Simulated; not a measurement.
Program: an electronic-structure code.

The input (input.yaml):

```yaml
crystal:
  periodic: [false, false, false]
  atoms:
    - { symbol: C, position_ang: [1.128115, -1.742845, -0.471328] }
    - { symbol: "N", position_ang: [1.749637, -1.164874, 0.517523] }
    - { symbol: Si, position_ang: [0.858945, 0.231057, 1.256495] }
    - { symbol: "N", position_ang: [-0.603199, 0.577165, 0.348926] }
    - { symbol: B, position_ang: [-1.73462, 0.164525, -0.293091] }
    - { symbol: C, position_ang: [-1.030848, 1.456096, -0.794776] }
    - { symbol: H, position_ang: [1.604377, -2.61426, -0.969686] }
    - { symbol: H, position_ang: [0.129413, -1.446531, -0.885297] }
    - { symbol: H, position_ang: [0.500612, -0.148866, 2.612658] }
    - { symbol: H, position_ang: [1.723584, 1.396814, 1.222036] }
    - { symbol: H, position_ang: [-2.550063, -0.66854, -0.31948] }
    - { symbol: H, position_ang: [-1.368711, 2.469967, -0.516302] }
    - { symbol: H, position_ang: [-0.386942, 1.455591, -1.692777] }
basis:
  gaussian: { orbitals: STO-3G }
hamiltonian:
  xc: lda
md:
  timestep: 1.0
  n_steps: 25
  ensemble: nvt_langevin
  initial_velocities: maxwell_boltzmann
  seed: 169883
  masses: [{ species: H, mass: 3.016 }]
```

Launched with:

```bash
$ dft run input.yaml --threads 1 --pin off --max-ram 2048MiB --backend cpu --events-out ev --progress --plain --runs-dir out
```

Question: What happens when this is run?

Answer: The input was rejected before any iteration.

```
Error: invalid value for `md.temperature`: is required — the nvt_* ensembles, npt_langevin and the maxwell_boltzmann velocity draw need a target temperature in K
```

The LDA/STO-3G dynamics run behind this (13 atoms in its input) lasted 0.01 s of wall time on one thread of Arm Neoverse V2. The host was shared with other jobs. The program was a development build.
